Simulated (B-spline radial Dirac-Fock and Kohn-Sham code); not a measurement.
# Scattering functions of Am¹³⁺

System: Am¹³⁺, configuration [Xe] 4f14 5d10 6s2 6p2.

Input file task.json (cfg lists n, l and occupation; rrms is the nuclear radius in fm):

```json
{"items": [{
  "Z": 95,
  "q": 13,
  "cfg": [[1, 0, 2], [2, 0, 2], [2, 1, 6], [3, 0, 2], [3, 1, 6], [3, 2, 10], [4, 0, 2], [4, 1, 6], [4, 2, 10], [4, 3, 14], [5, 0, 2], [5, 1, 6], [5, 2, 10], [6, 0, 2], [6, 1, 2]],
  "A": 243,
  "rrms": 5.9048,
  "do": ["scatter"],
  "s": [0.0, 0.05, 0.1, 0.15, 0.2, 0.25, 0.3, 0.35, 0.4, 0.45, 0.5, 0.6, 0.7, 0.8, 0.9, 1.0, 1.1, 1.2, 1.4, 1.6, 1.8, 2.0, 2.5, 3.0, 3.5, 4.0, 5.0, 6.0],
  "pz": [0, 0.1, 0.15, 0.21, 0.31, 0.44, 0.65, 0.94, 1.4, 2.0, 2.9, 4.2, 6.1, 8.8, 13.0, 19.0, 27.0, 39.0, 57.0, 83.0, 120.0],
  "hv_scatter": [5000, 8047.8, 30000, 50000, 100000, 200000, 500000, 1000000]
}]}
```

Launch: `python xray_run.py task.json out`

These are calculated numbers from a radial finite-basis atomic code; the model is configuration-average Dirac-Fock orbitals. f₀ is the Fourier transform of the spherical electron density, S the Waller-Hartree incoherent function, and s = sin θ/λ. The electron scattering factor follows from the Mott-Bethe formula f_e = 0.023934 Å⁻¹·(Z − f₀)/s².

| s (Å⁻¹) | f₀ | S | f_e (Å) |
| --- | --- | --- | --- |
| 0 | 82.000 | 0.000 | – |
| 0.05 | 81.581 | 0.403 | 128.470 |
| 0.1 | 80.358 | 1.540 | 35.045 |
| 0.15 | 78.429 | 3.222 | 17.627 |
| 0.2 | 75.937 | 5.217 | 11.406 |
| 0.25 | 73.049 | 7.324 | 8.406 |
| 0.3 | 69.927 | 9.408 | 6.668 |
| 0.35 | 66.717 | 11.410 | 5.526 |
| 0.4 | 63.532 | 13.317 | 4.707 |
| 0.45 | 60.449 | 15.144 | 4.084 |
| 0.5 | 57.517 | 16.910 | 3.588 |
| 0.6 | 52.179 | 20.305 | 2.847 |
| 0.7 | 47.536 | 23.543 | 2.318 |
| 0.8 | 43.506 | 26.619 | 1.926 |
| 0.9 | 39.997 | 29.520 | 1.625 |
| 1 | 36.921 | 32.228 | 1.390 |
| 1.1 | 34.197 | 34.716 | 1.203 |
| 1.2 | 31.756 | 36.967 | 1.051 |
| 1.4 | 27.517 | 40.818 | 0.824 |
| 1.6 | 23.954 | 44.054 | 0.664 |
| 1.8 | 21.003 | 46.938 | 0.547 |
| 2 | 18.644 | 49.591 | 0.457 |
| 2.5 | 14.876 | 55.449 | 0.307 |
| 3 | 12.750 | 60.209 | 0.219 |
| 3.5 | 11.027 | 63.817 | 0.164 |
| 4 | 9.392 | 66.510 | 0.128 |
| 5 | 6.806 | 70.301 | 0.084 |
| 6 | 5.387 | 72.929 | 0.060 |

f₀ starts at the number of electrons, 82, and has fallen to half at s ≈ 0.87 Å⁻¹. The sum of ⟨r²⟩ over the electrons is 22.91 bohr². For an ion f_e diverges as s goes to zero, because of the net charge.
